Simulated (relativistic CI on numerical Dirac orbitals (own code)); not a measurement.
Og⁷⁷⁺: q coefficients and field-shift factors

Method of calculation: Dirac-Coulomb-Breit CI, separate exchange-only KLI orbitals for each configuration, derivatives by finite differences, unscaled Slater integrals, QED left out (own radial code, finite nucleus).

Configurations in the expansion (outside the closed core [Ar] 3d10): 4s2 4p6 4d5, 4s2 4p6 4d4 4f, 4s2 4p4 4d7, 4s 4p6 4d6, 4s2 4p6 4d4 5s, 4p6 4d7, 4s2 4p6 4d3 5s2, 4p6 4d5 5s2. Levels of other configurations are missing.

With x = (α/α₀)² − 1 an excitation energy changes as ω = ω₀ + qx; K = 2q/ω₀ is the relative enhancement. Terms are leading LS components, so labels can repeat. The field-shift factor is F = δν/δ⟨r²⟩ for the transition from the lowest level.

Lowest level 4s2 4p6 4d5 2D_5/2.

| Level | ω₀ (cm⁻¹) | q (cm⁻¹) | F (GHz/fm²) |
| --- | --- | --- | --- |
| 4s2 4p6 4d5 6S_5/2 | 1554449 | 1.727e+06 | 795 |
| 4s2 4p6 4d5 4G_7/2 | 1623552 | 1.722e+06 | 797 |
| 4s2 4p6 4d5 4D_3/2 | 1634293 | 1.728e+06 | 792 |
| 4s2 4p6 4d5 2H_11/2 | 1636476 | 1.711e+06 | 810 |
| 4s2 4p6 4d5 2G_9/2 | 1671980 | 1.72e+06 | 803 |
| 4s2 4p6 4d5 2D_5/2 | 1696795 | 1.726e+06 | 801 |
| 4s2 4p6 4d5 2G_7/2 | 1720677 | 1.724e+06 | 799 |
| 4s2 4p6 4d5 2S_1/2 | 1732120 | 1.738e+06 | 794 |
| 4s2 4p6 4d5 2D_3/2 | 1842530 | 1.739e+06 | 818 |
| 4s2 4p6 4d5 6S_5/2 | 3166409 | 3.455e+06 | 1580 |
| 4s2 4p6 4d4 4f 4G°_5/2 | 3175632 | 10260 | 1010 |
| 4s2 4p6 4d5 4D_7/2 | 3227178 | 3.452e+06 | 1580 |
| 4s2 4p6 4d5 4G_11/2 | 3233684 | 3.441e+06 | 1600 |

At this charge energies of transitions that change n are usually good to better than 1 %, and those within a shell (Δn = 0) to a few per cent.

Which transition from the lowest level has the largest |K|?

4s2 4p6 4d5 6S_5/2 at 1554449 cm⁻¹, K = 2.22.
